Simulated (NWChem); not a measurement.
Molecule: C2H4AgF; SMILES of its parts C=C.[F][Ag]

```xyz
8

Ag     0.0000     0.0000     0.2297
F      0.0000     0.0000     2.1796
C      0.0000    -0.6840    -1.8758
C      0.0000     0.6840    -1.8758
H      0.9308    -1.2512    -1.9756
H     -0.9308    -1.2512    -1.9756
H     -0.9308     1.2512    -1.9756
H      0.9308     1.2512    -1.9756
```
Atoms are numbered in this order, from 1.

Results from NWChem. The geometry was optimised at PBE0/def2-SVP. def2 effective core potentials on Ag; no spin-orbit coupling.

For level PW6B95/def2-SVP:

| Quantity | Result |
|---|---|
| highest occupied level (eV) | -7.73 |
| orbital gap (eV) | 6.04 |
| dipole (D) | 6.54 |

Task: Estimate the same quantities for level B97-D/def2-SVP.

Result: 
| Item | Value |
|---|---|
| highest occupied level (eV) | -5.92 |
| orbital gap (eV) | 3.40 |
| dipole (D) | 5.97 |
